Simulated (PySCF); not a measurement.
C₂H₃AuN, doublet, at a GFN2-xTB geometry (such geometries of metal compounds can be far from the true shape) (the multiplicity is a formal guess) (core potentials on Au); PySCF with SVWN5/def2-SVP.

A correct input:

Input for PySCF:
```python
from pyscf import gto, scf, dft

mol = gto.Mole()
mol.atom = '''
    Au   -0.543394   -0.356686   -0.257016
    C     2.636824    1.861519    1.475095
    N     1.533168    1.141617    0.961007
    C     1.271110    0.474433   -0.026466
    H     2.335580    2.901893    1.614439
    H     3.515785    1.824873    0.820775
    H     2.896987    1.444385    2.450215
'''
mol.basis = 'def2-svp'
mol.ecp = {'Au': 'def2-svp'}
mol.charge = 0
mol.spin = 1
mol.verbose = 3
mol.build()

mf = dft.UKS(mol)
mf.xc = 'lda,vwn'
mf.kernel()
```

It converges to -266.98528 Eh.

Edit:
```diff
 mol.charge = 0
-mol.spin = 1
 mol.build()
```

### Question
What does the program do after this edit?

### Answer
spin was left out for an open shell. The run stops with an error: `RuntimeError: Electron number 41 and spin 0 are not consistent`.

Edit:
```diff
-mf = dft.UKS(mol)
+mf = dft.RKS(mol)
 mf.xc = 'lda,vwn'
```

### Question
Predict the outcome of the edited job.

### Answer
A restricted method was typed for an open shell. The run ends without an error, but with the result of another method (restricted open-shell): -266.98490 Eh against -266.98528 Eh for the correct input (0.236 kcal/mol).

Edit:
```diff
 mol.charge = 0
-mol.spin = 1
+mol.spin = 3
 mol.build()
```

### Question
What does the program do after this edit?

### Answer
The spin was typed as 3, another state of the same parity. The run ends without an error, but with the wrong result: -266.81472 Eh against -266.98528 Eh for the correct input (107.0 kcal/mol). Signs: electrons (alpha, beta) 22, 19 in place of 21, 20; <S^2> 3.75 in place of 0.75.
